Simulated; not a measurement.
I2Zn, charge -1, doublet, geometry from GFN2-xTB (such geometries of metal compounds can be far from the true shape) (a state made from the parent by changing its charge; the spin is typed, not shown lowest) (core potentials on I) (a gas-phase anion, which may not be bound at this level); PBE0/def2-SVP.

Starting point, a job that works:

Input for the program:
Input:
```yaml
crystal:
  periodic: [false, false, false]
  atoms:
    - {symbol: Zn, position_ang: [-1.20083186, -0.31108620, -0.27389432]}
    - {symbol: I, position_ang: [0.17421087, 1.99842118, -1.36602408]}
    - {symbol: I, position_ang: [0.50550527, -1.82233465, 1.52105860]}
basis:
  gaussian:
    orbitals: def2-SVP
hamiltonian:
  xc: pbe0
total_charge: -1
magnetization: {spin_polarized: true, initial_magnetization: 1}
```

It converges to -2374.47035 Eh.

Edit:
```diff
   xc: pbe0
-total_charge: -1
+total_charge: -1.5
 magnetization: {spin_polarized: true, initial_magnetization: 1}
```

Q: Predict the outcome of the edited job.

A: The charge isn't a whole number. The program stops before any SCF cycle: `Error: invalid value for 'total_charge': a molecule in open space takes a whole number`.

Edit:
```diff
   atoms:
-    - {symbol: Zn, position_ang: [-1.20083186, -0.31108620, -0.27389432]}
+    - {symbol: Zn, position: [-1.20083186, -0.31108620, -0.27389432]}
```

Q: What happens when this is run?

A: position was typed without its unit. The program stops before any SCF cycle: `Error: invalid value for 'crystal.atoms': an atom of a molecule in open space has symbol and position_ang alone`.

Edit:
Input:
```diff
 hamiltonian:
-  xc: pbe0
+  xc: pbbe0
 total_charge: -1
```

Q: What does the program do after this edit?

A: The functional is misspelt as pbbe0. The program stops before any SCF cycle: `Error: YAML parse error: error: line 11 column 7: hamiltonian.xc: unknown variant 'pbbe0', expected one of 'lda', 'lda-pw', 'pw92', 'pbe', 'pbesol', 'rpbe', 'revpbe', 'blyp', 'pbe0', 'revpbe0', 'b3lyp', 'b3lyp5', 'hse06', 'wpbeh', 'hiss', 'lc_wpbe', 'cam_b3lyp`.

Edit:
```diff
 crystal:
-  periodic: [false, false, false]
+  periodic: [true, true, true]
   atoms:
```

Q: What happens when this is run?

A: periodic was left true beside a Gaussian basis. The program stops before any SCF cycle: `Error: YAML parse error: error: line 2 column 3: crystal: missing field 'lattice' (a structure is typed as 'lattice' and 'atoms', a molecule's as 'atoms' in Å alone, or read from a run's directory, 'checkpoint')`.
